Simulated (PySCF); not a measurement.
Zero-point energy (kcal/mol) of eight silicon and germanium compounds: PBE-D3(BJ) beside PBE0-D3(BJ), computed with PySCF for isolated molecules in the bases named; differences from unrounded values. The eight are the first of their class met in an unordered collection, after screening for sound electronic states; none was chosen by its value. Each level has its own optimised geometry.

```csv
molecule,basis,PBE0-D3(BJ),PBE-D3(BJ),difference
"CH8FNOSi2, SMILES C[Si@@H](O)[Si@H](N)F",def2-SVP,61.76,60.37,-1.39
"CH₉FOSi₃, SMILES [Si@@H]([SiH3])(O[SiH2]C)F",def2-SVP,60.24,58.30,-1.94
"CH10N2Si3, SMILES N[Si@@]1([SiH3])NC[SiH2]1",def2-SVP,70.57,68.19,-2.38
"CH7FOSi2, SMILES [Si@@H](O)(C[SiH3])F",def2-SVP,49.27,47.67,-1.60
"GeH6O2Si, SMILES [GeH2]([O][SiH3])[OH]",def2-SVP,37.42,36.01,-1.41
"methyl(silyloxy)silane (CH8OSi2), SMILES [SiH3]O[SiH2]C",def2-SVP,52.56,50.88,-1.68
"C2H7FOSi, SMILES C[Si@H](F)CO",def2-SVP,56.79,54.79,-1.99
"3-ethenylsiletane (C5H10Si), SMILES C=CC1C[SiH2]C1",def2-SVP,82.93,80.20,-2.73
```

PBE-D3(BJ) lies below PBE0-D3(BJ) in 8 and above it in 0 of the eight; the mean signed difference is -1.89 and the largest -2.73 kcal/mol.
